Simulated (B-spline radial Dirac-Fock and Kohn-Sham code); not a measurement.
**Compton profile of No¹⁶⁺**

System: No¹⁶⁺, configuration [Xe] 4f14 5d10 5f6 6s2.

The computed values come from an atomic code on a B-spline grid: the impulse approximation on Dirac-Fock orbitals of the configuration average with a finite nucleus. pz is in atomic units of momentum; subshell profiles are per electron, for a selection of subshells; open shells are spread over both j values by their weights.

| pz | J total | J 3s1/2 | J 4p1/2 | J 4f7/2 | J 6s1/2 |
| --- | --- | --- | --- | --- | --- |
| 1 | 5.441 | 0.0493 | 0.0602 | 0.0396 | 0.173 |
| 1.2 | 5.314 | 0.0490 | 0.0602 | 0.0396 | 0.132 |
| 1.4 | 5.191 | 0.0487 | 0.0601 | 0.0396 | 0.0979 |
| 1.6 | 5.076 | 0.0483 | 0.0600 | 0.0396 | 0.0735 |
| 1.8 | 4.965 | 0.0479 | 0.0599 | 0.0396 | 0.0581 |
| 2 | 4.854 | 0.0475 | 0.0597 | 0.0396 | 0.0498 |
| 2.5 | 4.547 | 0.0462 | 0.0589 | 0.0396 | 0.0457 |
| 3 | 4.165 | 0.0447 | 0.0576 | 0.0395 | 0.0434 |
| 4 | 3.295 | 0.0411 | 0.0533 | 0.0394 | 0.0225 |
| 5 | 2.590 | 0.0368 | 0.0466 | 0.0389 | 0.00879 |
| 7 | 1.851 | 0.0277 | 0.0295 | 0.0357 | 0.00646 |
| 10 | 1.233 | 0.0156 | 0.0104 | 0.0260 | 0.00162 |
| 15 | 0.6328 | 0.00547 | 0.00441 | 0.0104 | 0.000816 |
| 20 | 0.3664 | 0.00380 | 0.00363 | 0.00338 | 0.000253 |
| 30 | 0.1518 | 0.00299 | 0.000677 | 0.000344 | 8.47e-05 |
| 40 | 0.07474 | 0.00119 | 0.000249 | 4.25e-05 | 4.46e-05 |
| 60 | 0.02508 | 0.000144 | 0.000189 | 1.30e-06 | 4.14e-06 |
| 100 | 0.006316 | 9.78e-05 | 3.90e-05 | < 1e-6 | 2.27e-06 |

Problem. What is the peak value J(0), and which subshell contributes most to it?

Solution. J(0) = 5.866. The 6s1/2 subshell gives the largest part, 12 %.

Mean momentum ⟨p⟩ by subshell (a.u.): 1s1/2 138, 2s1/2 48.9, 2p1/2 62.8, 2p3/2 46.7, 3s1/2 23.7, 3p1/2 28.1, 3p3/2 23.3, 3d3/2 28.0, 3d5/2 26.7, 4s1/2 12.8, 4p1/2 14.4, 4p3/2 12.5, 4d3/2 14.1, 4d5/2 13.6, 4f5/2 15.0, 4f7/2 14.8, 5s1/2 6.75, 5p1/2 7.29, 5p3/2 6.42, 5d3/2 6.79, 5d5/2 6.54, 5f5/2 6.38, 5f7/2 6.28, 6s1/2 3.74.
